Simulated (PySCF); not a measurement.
Identify the unknown among the candidates.

All candidates are C6H6F2.

| technique | computed result |
| --- | --- |
| Rotational structure | rotational constants A, B, C: 4.411, 1.534, 1.200 GHz [GFN2-xTB] |
| 13C NMR | chemical shifts (computed TMS as zero) by class: 143.1 (2 C), 141.2 (2 C), 123.6 (1 C), 63.3 (1 C) ppm [GIAO PBE0/pcSseg-1] |
| 1H NMR | chemical shifts (computed TMS as zero) by class: 6.88 (2 H), 6.74 (2 H), 5.42 (1 H), 3.66 (1 H) ppm [GIAO PBE0/pcSseg-1] |
| NMR, other nuclei | isotropic shieldings of nuclei other than C and H, by class: 299 (2 F) ppm [GIAO PBE0/pcSseg-1] |
| Dipole | 2.05 D [PBE0/pcSseg-1] |

Gas-phase values; electronic properties from PySCF, density fitting. Levels stand in brackets. Geometry: GFN2-xTB, one conformer, isolated molecule. NMR values are class means; diastereotopic atoms form classes of their own.

**Question.** Which candidate is it?
A. `FC1=CCC=C[C@@H]1F`
B. `C[C@H]1C(F)=C/C1=C/F`
C. `FC1=C[C@@H](F)C=CC1`
D. `FC(F)C1C=CC=C1`

**Answer.** D. It is `FC(F)C1C=CC=C1`. Numbering: `[F:1][CH:2]([F:3])[CH:4]1[CH:5]=[CH:6][CH:7]=[CH:8]1`. Its formula, C6H6F2, gives 3 degrees of unsaturation: 1 ring and 2 π bonds in the structure found. 6 carbons fall into 4 classes; from least to most shielded: alkene CH carbon [C6/C7] (143.1 ppm, 2 C), alkene CH carbon [C5/C8] (141.2 ppm, 2 C), CHF2 carbon [C2] (123.6 ppm), allylic carbon [C4] (63.3 ppm). Hydrogen classes from least to most shielded: 2 H on 2 alkene CH carbons, C6/C7 (6.88 ppm), 2 H on 2 alkene CH carbons, C5/C8 (6.74 ppm), 1 H on a CHF2 carbon, C2 (5.42 ppm), 1 H on an allylic carbon, C4 (3.66 ppm). The other shieldings belong to: 299 ppm, fluorine of a CF2 group [F1/F3]. The optimised geometry has point group Cs and is an asymmetric top.

The others, at the same levels:
- `FC1=C[C@@H](F)C=CC1` fails: it has 6 carbon classes against 4; its computed 13C shifts are 171.2 (1 C), 134.2 (1 C), 131.9 (1 C), 109.7 (1 C), 88.0 (1 C), 31.6 (1 C) ppm, 1H shifts are 6.37 (1 H), 6.10 (1 H), 6.01 (1 H), 5.91 (1 H), 2.98 (1 H), 2.96 (1 H) ppm and rotational constant A is 3.371 GHz (against 4.411 GHz).
- `FC1=CCC=C[C@@H]1F` fails: it has 6 carbon classes against 4; its computed 13C shifts are 167.8 (1 C), 141.2 (1 C), 132.5 (1 C), 115.5 (1 C), 84.0 (1 C), 31.7 (1 C) ppm, 1H shifts are 6.52 (1 H), 6.43 (1 H), 5.97 (1 H), 5.71 (1 H), 3.22 (1 H), 2.93 (1 H) ppm and rotational constant A is 2.838 GHz (against 4.411 GHz).
- `C[C@H]1C(F)=C/C1=C/F` fails: it has 6 carbon classes against 4; its computed 13C shifts are 176.3 (1 C), 147.0 (1 C), 124.7 (1 C), 110.9 (1 C), 51.1 (1 C), 18.5 (1 C) ppm, 1H shifts are 6.90 (1 H), 5.13 (1 H), 3.80 (1 H), 1.46 (3 H) ppm and smallest rotational constant is 1.056 GHz (against 1.200 GHz).

Each candidate is one conformer, not necessarily the lowest. Dipoles, sizes and rotational constants follow the conformer. The torsions of the flexible species, by atom-mapped SMILES:
- `[F:1][CH:2]([F:3])[CH:4]1[CH:5]=[CH:6][CH:7]=[CH:8]1`: F1–C2–C4–C5 -64°

Run times: 6 timed runs behind this (inputs of 14 atoms) needed 20 to 46 s of wall time each (median 32 s), on one thread of Arm Neoverse N1 or Arm Neoverse V2 (where recorded). Some hosts were shared with other jobs, which can slow a run.
